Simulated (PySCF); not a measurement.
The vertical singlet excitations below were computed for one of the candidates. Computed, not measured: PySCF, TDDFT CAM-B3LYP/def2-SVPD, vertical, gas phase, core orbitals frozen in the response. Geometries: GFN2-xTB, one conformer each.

```csv
state,λ (nm),f
S1,199.4,0.037
S2,180.4,0.018
S3,175.5,0.073
S4,175.1,0.037
S5,169.0,0.030
S6,156.7,0.0011
S7,155.3,0.0023
S8,153.2,0.015
```

Task: Which structure fits?
A. `NN1CCCCC1`
B. `C(C)(=NNCC)C`
C. `[SiH3][C@H]1C=NNC1`

Result: A. Its S1, at 6.22 eV, is the highest among the candidates; the nearest of the others has S1 at 5.57 eV. S1 is HOMO→LUMO (63%), HOMO→LUMO+1 (26%). Löwdin shares by element: HOMO nitrogen 68%, carbon 14% or more (atoms not listed hold the other 18%); LUMO carbon 21% or more, hydrogen 18% or more (atoms not listed hold the other 61%). At the same level the other candidates give, for their lowest levels:
- `CCNN=C(C)C`: 223 nm (f 0.011); 201 nm (f 0.289); 199 nm (f 0.104); 193 nm (f 0.001); 186 nm (f 0.010); T1 3.95 eV; HOMO -7.18, LUMO 1.24 eV
- `[SiH3][C@H]1C=NNC1`: 230 nm (f 0.121); 221 nm (f 0.004); 198 nm (f 0.005); 194 nm (f 0.007); 183 nm (f 0.012); T1 3.63 eV; HOMO -7.37, LUMO 1.03 eV
Triplets come from the Tamm–Dancoff approximation.

Run times: 3 timed runs behind this (TDDFT CAM-B3LYP/def2-SVPD; inputs of 14 to 19 atoms) took 26 s to 2.2 min of wall time each, on one thread of Arm Neoverse V1 (where recorded). Some hosts were shared, so the times are rough.
